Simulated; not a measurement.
Species: Np. Configuration: [Rn] 5f5 6d1 7s1 (not the ground configuration). All-electron calculation, scalar-relativistic Kohn-Sham, PBE, spin-unpolarised, spherical densities, point nucleus. Program: a radial shooting solver on a logarithmic mesh with Libxc functionals.

Unscreened Slater integrals over Kohn-Sham orbitals (hartree).

integral      value
F0(5f,5f)   0.60482
F2(5f,5f)   0.28654
F4(5f,5f)   0.18306
F6(5f,5f)   0.13303
F0(5f,6d)   0.31160
F2(5f,6d)  0.093004
F4(5f,6d)  0.049054
G1(5f,6d)  0.068469
G3(5f,6d)  0.045183
G5(5f,6d)  0.032466
F0(5f,7s)   0.26742
G3(5f,7s)  0.021004
F0(5f,6p)   0.53033
F2(5f,6p)   0.24218
G2(5f,6p)   0.17861
G4(5f,6p)   0.12753
F0(6d,6d)   0.23861
F2(6d,6d)   0.11493
F4(6d,6d)  0.073025
F0(6d,7s)   0.22170
G2(6d,7s)  0.094579
F0(6d,6p)   0.30742
F2(6d,6p)   0.12090
G1(6d,6p)   0.11885
G3(6d,6p)  0.073247
F0(7s,7s)   0.21231
F0(7s,6p)   0.26446
G1(7s,6p)  0.023879
F0(6p,6p)   0.49582
F2(6p,6p)   0.26985

Derived for the open shells (J is the average intra-shell exchange parameter used in DFT+U). 5f: F4/F2 = 0.639, F6/F2 = 0.464, J = (286 F2 + 195 F4 + 250 F6)/6435 = 0.02345 hartree. 6d: Racah B = F2/49 - 5 F4/441 = 0.001518 hartree, C = 35 F4/441 = 0.005796 hartree, C/B = 3.82, F4/F2 = 0.635, J = (F2 + F4)/14 = 0.01343 hartree.

Run time: the run behind this took 0.5 s on one thread (processor not recorded).
